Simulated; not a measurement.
Reactions of C₂H₆ClOY, SMILES `C[O][Y]([CH3])[Cl]`.

Computed with an electronic-structure code on PBE0-D4/def2-TZVP structures; ΔE is electronic, products minus reactants. CCSD(T)/CBS adds triple-zeta CCSD(T) − MP2 to the extrapolated MP2 energy (def2 sets, frozen cores). This one scheme is used for every species. DFT in def2-TZVPP. Elements past krypton have def2 core potentials. For Y outer-core shells are correlated without core-valence functions, which leaves a few kJ/mol of doubt a bond. One conformer a species, not always the lowest.

```
                                                  reaction  MP2/CBS(def2) (eV)  PBE-D4 (eV)
 `C[O][Y]([CH3])[Cl]` + CH₃OH → `C[O][Y]([CH3])[O]C` + HCl                0.63         0.57
`C[O][Y]([CH3])[Cl]` + CH₄ → `[CH3][Y]([CH3])[Cl]` + CH₃OH                2.30         2.19
    `C[O][Y]([CH3])[Cl]` + H–F → `C[O][Y]([CH3])[F]` + HCl                0.15        -0.02
  `C[O][Y]([CH3])[Cl]` + CH₃OH → `C[O][Y]([Cl])[O]C` + CH₄               -2.24        -2.15
   `C[O][Y]([CH3])[Cl]` + NH₃ → `C[O][Y]([NH2])[Cl]` + CH₄               -1.37        -1.33
  `C[O][Y]([CH3])[Cl]` + H–F → `[CH3][Y]([F])[Cl]` + CH₃OH               -0.39        -0.51
   `C[O][Y]([CH3])[Cl]` + H₂O → `C[O][Y]([CH3])[OH]` + HCl                0.69         0.63
 `C[O][Y]([CH3])[Cl]` + HCl → `[CH3][Y]([Cl])[Cl]` + CH₃OH               -0.47        -0.43
```

Problem. Give the CCSD(T)/CBS values in the same order. (Estimate.)

Solution. Computed: 0.63, 2.25, 0.12, -2.18, -1.33, -0.44, 0.69, -0.48 eV.

Largest T1 diagnostic: 0.014, for `C[O][Y]([CH3])[F]`.

Wall times of runs on species here (2 to 15 atoms): PBE-D4/def2-TZVPP single point (15 runs), 0.2 to 19 s each on 2 to 4 threads, plus one NVIDIA H100 GPU for 2 of the runs; PBE0-D4/def2-TZVP vibrational analysis (14 runs), 0.8 s to 9.1 min each on 2 to 4 threads, plus one NVIDIA H100 GPU for one of the runs. They ran on various AMD EPYC, Arm Neoverse and Intel Xeon processors (where recorded). Some hosts and some GPUs were shared with other jobs. The program was a development build.
